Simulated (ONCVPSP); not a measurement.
Building the ONCV potential for Pb (PBEsol, scalar-relativistic).

The input file (ONCVPSP 4.0.1):

```
# ATOM AND REFERENCE CONFIGURATION
# atsym  z   nc   nv     iexc    psfile
  Pb 82.00   13    2  -116133      upf
#
#   n    l    f
    1    0    2.00
    2    0    2.00
    2    1    6.00
    3    0    2.00
    3    1    6.00
    3    2   10.00
    4    0    2.00
    4    1    6.00
    4    2   10.00
    4    3   14.00
    5    0    2.00
    5    1    6.00
    5    2   10.00
    6    0    2.00
    6    1    2.00
#
# PSEUDOPOTENTIAL AND OPTIMIZATION
# lmax
    1
#
#   l,   rc,      ep,       ncon, nbas, qcut
    0    0.95    0.00    4    9    5.80
    1    2.70    0.00    4    7    2.40
#
# LOCAL POTENTIAL
# lloc, lpopt,  rc(5),   dvloc0
    4    5    0.85    6.00
#
# VANDERBILT-KLEINMAN-BYLANDER PROJECTORs
# l, nproj, debl
    0    2    3.10
    1    3    2.20
#
# MODEL CORE CHARGE
# icmod, fcfact, rcfact
    1    0.65    0.00
#
# LOG DERIVATIVE ANALYSIS
# epsh1, epsh2, depsh
   -2.00    5.00    0.02
#
# OUTPUT GRID
# rlmax, drl
    6.00    0.01
#
# TEST CONFIGURATIONS
# ncnf
    4
# nvcnf
#   n    l    f
    2
    6    0    2.00
    6    1    1.00
#
    2
    6    0    2.00
    6    1    0.00
#
    2
    6    0    1.00
    6    1    0.00
#
    2
    6    0    1.00
    6    1    3.00
#
```

Command:

```bash
oncvpsp.x < Pb.dat > Pb.out
```

Output (shortened: citation, most of the input echo, consistency checks and plot data are left out):

```
[... start of the log left out ...]
    Energy error per electron        Cutoff
         Ha          eV             Ha
         0.01000     0.27211        5.83
         0.00100     0.02721       18.66
         0.00010     0.00272       24.55
         0.00001     0.00027       27.68

Calculating optimized projector #   3

 for l=   1

    Fraction of norm inside rc  0.132606
    Optimizing pswf for qcut=   2.39 a_B^-1,  ecut=   2.87 Ha
    Residual kinetic energy error=  9.96D-01 Ha

    Energy error per electron        Cutoff
         Ha          eV             Ha
         0.01000     0.27211        8.69
         0.00100     0.02721       19.96
         0.00010     0.00272       35.00
         0.00001     0.00027       39.94

Construct Vanderbilt / Kleinmman-Bylander projectors

B matrix Hermiticity error, ll=   0
   1   2    2.7914E-04

  Orthonormal projector coefficients  2.0116E+02  2.4073E+01

B matrix Hermiticity error, ll=   1
   1   2   -1.1838E-04
   1   3   -1.3400E-04
   2   3   -1.5449E-04

  Orthonormal projector coefficients  1.2696E+01  2.3416E+00  6.4160E-01
oncvpsp: lschvkbb ERROR   1   0 100
```

The run stopped because the bound-state solver with the separable projectors failed.

The run took about 1.9 s on one core of a shared server CPU.
